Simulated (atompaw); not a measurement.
# Pseudopotential generation for Th: PAW (atompaw), LDA (PW92), scalar-relativistic.

| Item | Value |
| --- | --- |
| Element | Th (Z = 90) |
| Generator | atompaw 4.2.0.5 |
| Type | PAW |
| Functional | LDA (PW92) |
| Relativity | scalar-relativistic |
| Frozen core | [Xe] 4f14 5d10 |
| Valence charge | 12 |
| Reference configuration | 5f0 6s2 6p6 6d2 7s1 7p1 |
| Partial waves | 6s (bound): rc 1.85 bohr; 7s (bound): rc 2.05 bohr; 6p (bound): rc 3.00 bohr; 7p (bound): rc 3.00 bohr; 6d (bound): rc 3.00 bohr; 6d channel at 4.9 Ry: rc 3.00 bohr; 5f (bound, empty): rc 3.00 bohr; 5f channel at 1.8 Ry: rc 3.00 bohr |
| Local potential | ultrasoft scheme with l = 4 at 0 Ry, radius 2.60 bohr |
| Core correction | smooth core density matched at 2.25 bohr |
| Augmentation charge | besselshape compensation charge, radius 2.70 bohr; PAW radius 3.00 bohr; waves and projectors: custom rrkj gramschmidtortho |

Task: Estimate the cutoffs (Ry, on a coarse ladder) from which the occupation-weighted sum of valence levels, in a spherical-Bessel basis at the reference potential, stays within 10 and 1 mRy of its value at 400 Ry.

Result: 12 Ry and 21 Ry.

Task: Does the potential have ghost states?

Result: No extra level below or beside the all-electron valence levels (s, p, d, f tested).

Task: Is the overlap operator S = 1 + Σ q|β⟩⟨β| positive definite (Bessel basis up to 400 Ry)?

Result: Barely: its lowest eigenvalue is 0.014 (p channel).

The atompaw run behind this took 29 s of wall time on one thread (processor not recorded).
